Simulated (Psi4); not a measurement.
Here is a job for Psi4.
```
memory 2 GB

molecule mol {
0 2
  N     0.001013    0.001790    1.213811
  C    -0.028361    1.066359    0.417962
  C     0.029061   -1.065121    0.421058
  C    -0.055931    0.678920   -0.965053
  C     0.054322   -0.681764   -0.963138
  H     0.020241    2.063335    0.815798
  H    -0.018874   -2.060920    0.821913
  H    -0.062807    1.349445   -1.801624
  H     0.059803   -1.354753   -1.797738
}

set basis def2-svp
set reference uhf
set freeze_core true

energy('mp2')
print_variables()
```

Question: What does this run give for the nuclear repulsion energy, total energy, MP2 correlation energy, SCF-reference <S^2>, number of basis functions?

Answer: 
The nuclear repulsion energy is 152.4018 Eh and the total energy is -208.6803 Eh. The MP2 correlation energy is -0.6422 Eh, the SCF-reference <S^2> is 0.876 and the number of basis functions comes out as 90.

These values belong to the state on which the SCF converged, which isn't shown to be the lowest.
